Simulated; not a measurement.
All-electron atom: Bk I in [Rn] 5f9 7s2 (the NIST ground configuration).

All-electron calculation, scalar-relativistic Kohn-Sham, PBE, spin-polarised, spherical densities, point nucleus; open shells are filled with parallel spins first (spin-orbit coupling, left out, can overturn this in heavy ions); hard spherical wall at 6 bohr. Program: a radial shooting solver on a logarithmic mesh with Libxc functionals.

Energy parts (eV):
| part | energy |
|---|---|
| total | -872872.53 |
| kinetic | 1054395.17 |
| electron-nucleus | -2235629.21 |
| Hartree | 322523.33 |
| exchange-correlation | -14161.82 |

Orbitals (lengths in bohr, moments of r in powers of bohr; r(max) is where P^2 peaks):
| orbital | occ. | eigenvalue (eV) | <r^2> | r(max) | <r> | <r^4> |
|---|---|---|---|---|---|---|
| 1s up | 1 | -132369.7 | 0.0002237 | 0.007334 | 0.01257 | 1.460e-07 |
| 1s down | 1 | -132369.7 | 0.0002237 | 0.007334 | 0.01257 | 1.460e-07 |
| 2s up | 1 | -25260.94 | 0.003321 | 0.04435 | 0.05275 | 0.00001947 |
| 2s down | 1 | -25260.92 | 0.003321 | 0.04435 | 0.05275 | 0.00001947 |
| 2p up | 3 | -20536.53 | 0.003069 | 0.03857 | 0.05000 | 0.00001887 |
| 2p down | 3 | -20536.51 | 0.003069 | 0.03857 | 0.05000 | 0.00001887 |
| 3s up | 1 | -6482.796 | 0.02130 | 0.1260 | 0.1363 | 0.0006856 |
| 3s down | 1 | -6482.204 | 0.02130 | 0.1260 | 0.1363 | 0.0006855 |
| 3p up | 3 | -5189.083 | 0.02340 | 0.1303 | 0.1420 | 0.0008570 |
| 3p down | 3 | -5188.456 | 0.02340 | 0.1303 | 0.1419 | 0.0008569 |
| 3d up | 5 | -4165.410 | 0.01958 | 0.1068 | 0.1295 | 0.0006668 |
| 3d down | 5 | -4164.918 | 0.01958 | 0.1068 | 0.1295 | 0.0006666 |
| 4s up | 1 | -1699.925 | 0.09719 | 0.2799 | 0.2935 | 0.01348 |
| 4s down | 1 | -1699.547 | 0.09720 | 0.2800 | 0.2935 | 0.01348 |
| 4p up | 3 | -1278.721 | 0.1153 | 0.3021 | 0.3188 | 0.01932 |
| 4p down | 3 | -1278.411 | 0.1153 | 0.3021 | 0.3188 | 0.01931 |
| 4d up | 5 | -889.1926 | 0.1250 | 0.3047 | 0.3298 | 0.02390 |
| 4d down | 5 | -888.8463 | 0.1250 | 0.3047 | 0.3298 | 0.02387 |
| 4f up | 7 | -487.8990 | 0.1203 | 0.2619 | 0.3215 | 0.02530 |
| 4f down | 7 | -487.3365 | 0.1202 | 0.2620 | 0.3214 | 0.02523 |
| 5s up | 1 | -384.2522 | 0.4039 | 0.5740 | 0.6012 | 0.2278 |
| 5s down | 1 | -382.4222 | 0.4024 | 0.5734 | 0.6001 | 0.2262 |
| 5p up | 3 | -251.1664 | 0.5195 | 0.6413 | 0.6804 | 0.3839 |
| 5p down | 3 | -248.7838 | 0.5173 | 0.6403 | 0.6790 | 0.3809 |
| 5d up | 5 | -120.4347 | 0.7088 | 0.7182 | 0.7902 | 0.7565 |
| 5d down | 5 | -117.5898 | 0.7063 | 0.7165 | 0.7885 | 0.7530 |
| 5f up | 7 | -2.6773 | 1.898 | 0.8976 | 1.231 | 8.515 |
| 5f down | 2 | 0.0383 | 2.124 | 0.8972 | 1.287 | 11.47 |
| 6s up | 1 | -53.5123 | 1.962 | 1.209 | 1.325 | 5.573 |
| 6s down | 1 | -50.8523 | 1.995 | 1.213 | 1.335 | 5.796 |
| 6p up | 3 | -22.5588 | 3.200 | 1.467 | 1.682 | 15.75 |
| 6p down | 3 | -20.6766 | 3.325 | 1.481 | 1.713 | 17.18 |
| 6d up | 0 | 1.1688 | 8.735 | 2.317 | 2.786 | 110.9 |
| 6d down | 0 | 1.7889 | 9.216 | 2.447 | 2.869 | 121.4 |
| 6f up | 0 | 12.7886 | 15.52 | 4.031 | 3.807 | 287.5 |
| 6f down | 0 | 13.0431 | 15.51 | 4.058 | 3.791 | 289.7 |
| 7s up | 1 | -1.6760 | 11.66 | 3.153 | 3.279 | 173.2 |
| 7s down | 1 | -1.3205 | 11.89 | 3.209 | 3.314 | 179.1 |
| 7p up | 0 | 4.1450 | 14.41 | 3.796 | 3.656 | 253.0 |
| 7p down | 0 | 4.4511 | 14.53 | 3.831 | 3.668 | 257.4 |

The highest occupied level is 5f down at 0.038 eV. Spin moment in Bohr magnetons: 5. Summed over all electrons, <r^2> = 79.84 bohr^2, which gives a Langevin (diamagnetic) susceptibility term of -63.2 x 10^-6 cm^3/mol. The pressure on the wall is 6.42 GPa.

Run time: the calculation behind this took 0.37 s of wall time on one thread (processor not recorded).
